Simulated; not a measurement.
Values are calculated unless marked as measured or tabulated.
Task: The mean radii <r> (bohr) of the occupied orbitals of an atom or ion are listed with their occupations. Level of theory: Dirac Kohn-Sham, exchange-only PBE, spin-unpolarised, spherical densities, point nucleus (a radial shooting solver on a logarithmic mesh with Libxc functionals).

| orbital | occ. | <r> |
|---|---|---|
| 1s1/2 | 2 | 0.009004 |
| 2s1/2 | 2 | 0.03703 |
| 2p1/2 | 2 | 0.02852 |
| 2p3/2 | 4 | 0.04282 |
| 3s1/2 | 2 | 0.09917 |
| 3p1/2 | 2 | 0.09169 |
| 3p3/2 | 4 | 0.1172 |
| 3d3/2 | 4 | 0.09967 |
| 3d5/2 | 6 | 0.1064 |
| 4s1/2 | 2 | 0.2132 |
| 4p1/2 | 2 | 0.2092 |
| 4p3/2 | 4 | 0.2553 |
| 4d3/2 | 4 | 0.2463 |
| 4d5/2 | 6 | 0.2580 |
| 4f5/2 | 6 | 0.2369 |
| 4f7/2 | 8 | 0.2424 |
| 5s1/2 | 2 | 0.4197 |
| 5p1/2 | 2 | 0.4264 |
| 5p3/2 | 4 | 0.5149 |
| 5d3/2 | 4 | 0.5399 |
| 5d5/2 | 6 | 0.5649 |
| 6s1/2 | 2 | 0.8386 |
| 6p1/2 | 2 | 0.8891 |
| 5f5/2 | 6 | 0.6352 |
| 5f7/2 | 8 | 0.6500 |
| 6p3/2 | 4 | 1.110 |
| 6d3/2 | 4 | 1.367 |
| 6d5/2 | 6 | 1.463 |
| 7s1/2 | 2 | 1.969 |
| 7p1/2 | 2 | 2.386 |
| 7p3/2 | 2 | 3.614 |

Name the element and its charge. Open shells, if any, fill j = l - 1/2 first.

Result: Z = 116, livermorium, charge 0: Lv in [Rn] 5f14 6d10 7s2 7p4. The 1s radius gives Z: for a bare nucleus <r> = (2 gamma + 1)/(2Z) with gamma = sqrt(1 - (Z/c)^2), 0.0089 bohr for Z = 116, and screening makes it slightly larger (0.009004 here). The occupations add up to 116, and the charge is Z minus that.

Cost: the calculation behind this took 0.28 s of wall time on one thread (processor not recorded).
